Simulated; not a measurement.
Relative stability

The two ends of one reaction step of CH4AlClF2, closed shell (PBE0-D4/def2-TZVP).

A:

Al1  (-0.950, -0.706, -0.672)
Cl2  (-0.288, -2.654, -0.366)
F3  (-0.722, -0.028, -2.149)
F4  (-2.109, -0.085, 0.305)
H5  (0.592, -0.335, 0.905)
C6  (0.795, 0.693, 0.574)
H7  (0.252, 1.384, 1.213)
H8  (1.872, 0.822, 0.667)
H9  (0.559, 0.909, -0.477)
(Å)

B:

```tsv
atom	x (Å)	y (Å)	z (Å)
Al1	-0.6338	-0.0556	-0.4154
Cl2	0.0099	-2.2499	0.8095
F3	-0.2132	-0.8662	-1.8097
F4	-2.2465	-0.0767	-0.0604
H5	0.2065	-2.6645	-0.3951
C6	0.5418	1.2694	0.3518
H7	0.3531	1.3977	1.4208
H8	1.5928	1.0018	0.2196
H9	0.3891	2.2441	-0.1211
```

Basis: def2-TZVPP; cores frozen in the correlated methods. B3LYP uses VWN-RPA correlation.

Problem. Which structure is lower at CCSD(T), and by how much? (To be estimated.)

Solution. The calculation gives: A, by 31.11 kcal/mol (electronic energy, against the other). By their contacts, A is a complex of AlClF₂ ([F][Al]([F])[Cl]) + CH₄ and B is CH₄AlClF₂ ([CH3][Al]([F])([F])[ClH]).

All methods give the same order:

```json
{"method": "SPW92", "E(B) − E(A) (kcal/mol)": "28.62"}
{"method": "PBE-D4", "E(B) − E(A) (kcal/mol)": "29.47"}
{"method": "BLYP-D4", "E(B) − E(A) (kcal/mol)": "29.75"}
{"method": "r2SCAN-D4", "E(B) − E(A) (kcal/mol)": "32.32"}
{"method": "B97M-V", "E(B) − E(A) (kcal/mol)": "32.21"}
{"method": "PBE0-D4", "E(B) − E(A) (kcal/mol)": "30.85"}
{"method": "B3LYP-D4", "E(B) − E(A) (kcal/mol)": "30.87"}
{"method": "r2SCAN0-D4", "E(B) − E(A) (kcal/mol)": "32.75"}
{"method": "BHLYP-D4", "E(B) − E(A) (kcal/mol)": "32.49"}
{"method": "CAM-B3LYP-D4", "E(B) − E(A) (kcal/mol)": "30.86"}
{"method": "wB97X-V", "E(B) − E(A) (kcal/mol)": "31.19"}
{"method": "wB97M-V", "E(B) − E(A) (kcal/mol)": "30.74"}
{"method": "B2PLYP", "E(B) − E(A) (kcal/mol)": "31.46"}
{"method": "PBE-QIDH", "E(B) − E(A) (kcal/mol)": "32.08"}
{"method": "RPA on PBE", "E(B) − E(A) (kcal/mol)": "29.62"}
{"method": "HF", "E(B) − E(A) (kcal/mol)": "34.86"}
{"method": "MP2", "E(B) − E(A) (kcal/mol)": "31.95"}
{"method": "CCSD", "E(B) − E(A) (kcal/mol)": "31.45"}
{"method": "CCSD(T)", "E(B) − E(A) (kcal/mol)": "31.11"}
```

The T1 diagnostic stays at or below 0.011.

Labels in which every atom is bracketed show which atoms are joined, not bond orders.

For scale, one of the runs: CCSD(T)/def2-TZVPP, 233 basis functions, launched by `dft run in.yaml --threads 4 --pin off --events-out ev --progress --plain --max-ram 9574MiB`. The run took 98 s on 4 CPU threads of an Arm Neoverse V2 (shared host), with 4.1 GiB of host memory at its peak.
